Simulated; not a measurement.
Two structures of C2H7BO, singlet, reached by relaxing down either side of one saddle point (PBE0-D4/def2-TZVP). Energies are electronic, without zero-point energy. Basis: def2-TZVPP and def2-QZVPP; cores frozen in the correlated methods. Extrapolation: Hartree–Fock as exp(−7.88 √X), correlation as X^−2.97. First:

```tsv
atom	x (Å)	y (Å)	z (Å)
B1	-0.2091	0.1349	-0.3087
C2	0.9358	0.8384	0.5152
O3	-0.8211	0.7694	-1.3487
H4	-0.4764	1.6529	-1.5020
C5	-0.6997	-1.3183	0.0249
H6	1.8473	0.2317	0.5014
H7	0.6505	0.9167	1.5699
H8	1.1974	1.8419	0.1663
H9	-1.0520	-1.3796	1.0603
H10	0.1291	-2.0311	-0.0460
H11	-1.5019	-1.6570	-0.6327
```

Second:

```
11
angstrom
B -1.2652 -0.4284 -1.1239
C 1.2834 1.4071 0.5651
O -1.4976 0.4603 -1.9025
H 0.6531 1.6550 -0.2886
C -0.9719 -1.5576 -0.1369
H 1.8708 0.5158 0.3431
H 0.6610 1.2262 1.4418
H 1.9582 2.2375 0.7709
H -1.1156 -1.2131 0.8889
H 0.0600 -1.8975 -0.2435
H -1.6363 -2.4053 -0.3146
```

(1) Which bonds change from the first to the second?

(2) Give the saddle point's structure and its height above each. (To be estimated.)

No T1 diagnostic of these runs exceeds 0.015. The start structure is not quite a true minimum (one mode of 51i cm⁻¹).

## Answers

(1) C₂H₇BO ([CH3][B]([CH3])[OH]) → CH₃BO ([CH3][B][O]) + CH₄; bonds formed: C2–H4; bonds broken: B1–C2, O3–H4.

(2) Computed: 2.702 eV above the first and 2.401 eV above the second (CCSD(T) at an estimated basis limit (MP2 extrapolated from triple and quadruple zeta, plus CCSD(T) − MP2 in triple zeta)).
```xyz
11
angstrom
B -0.4617 0.0779 -0.5513
C 0.8740 0.9817 0.3669
O -0.8860 0.8551 -1.4869
H 0.1027 1.3045 -0.6763
C -0.7190 -1.3470 0.0248
H 1.7026 0.2833 0.2586
H 0.4704 0.9700 1.3784
H 1.2752 1.9898 0.1900
H -1.0071 -1.3138 1.0790
H 0.1722 -1.9769 -0.0445
H -1.5232 -1.8245 -0.5389
```

Labels in which every atom is bracketed show which atoms are joined, not bond orders.

For scale, one of the runs: CCSD(T)/def2-TZVPP, 222 basis functions, launched by `dft run in.yaml --threads 4 --pin off --events-out ev --progress --plain --max-ram 9574MiB`. The run took 96 s on 4 CPU threads of an Intel Xeon (shared host), with 3.7 GiB of host memory at its peak.
